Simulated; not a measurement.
Pa84+, 7 electrons, occupied as [He] 2s2 2p3.

All-electron calculation, Dirac Kohn-Sham, PBE, spin-unpolarised, spherical densities, point nucleus; open shells are shared between the two j in proportion to 2j + 1. Program: a radial shooting solver on a logarithmic mesh with Libxc functionals.

Energy parts (eV):
part                      energy
total                 -403112.30
kinetic                530264.10
electron-nucleus      -945873.51
Hartree                 16194.14
exchange-correlation    -3697.04

Orbitals (lengths in bohr, moments of r in powers of bohr; <r^-3> diverges for s and p1/2; r(max) is where P^2 peaks):
orbital	occ.	eigenvalue (eV)	<r^-3>	<r^4>	r(max)	small-component weight
1s1/2	2	-123131.9	-	2.044e-07	0.008261	1.25e-01
2s1/2	2	-30177.45	-	0.00002504	0.04856	3.07e-02
2p1/2	1	-29700.53	-	0.00001400	0.03457	3.06e-02
2p3/2	2	-25818.66	36560	0.00002525	0.04304	2.64e-02
3s1/2	0	-12644.12	-	0.0006398	0.1293	1.27e-02
3p1/2	0	-12487.43	-	0.0005081	0.1183	1.26e-02
3p3/2	0	-11370.13	11520	0.0007447	0.1327	1.14e-02

The highest occupied level is 2p3/2 at -25819 eV. The density falls to 0.001 e/bohr^3 at r = 0.25 bohr. Summed over all electrons, <r^2> = 0.01790 bohr^2, which gives a Langevin (diamagnetic) susceptibility term of -0.0142 x 10^-6 cm^3/mol. For comparison, the ionisation energy in NIST's Atomic Spectra Database is 25970 eV (theoretical). In exact Kohn-Sham theory the highest level is minus the ionisation energy, but local and semilocal functionals leave it too shallow, through self-interaction and a potential that decays too fast; potentials with the right tail come closer.

Beside tabulated values, note that spin-unpolarised runs miss the spin-polarisation part of the exchange energy of open shells.

Run time: the run behind this took 0.05 s (wall time) on one thread (processor not recorded).
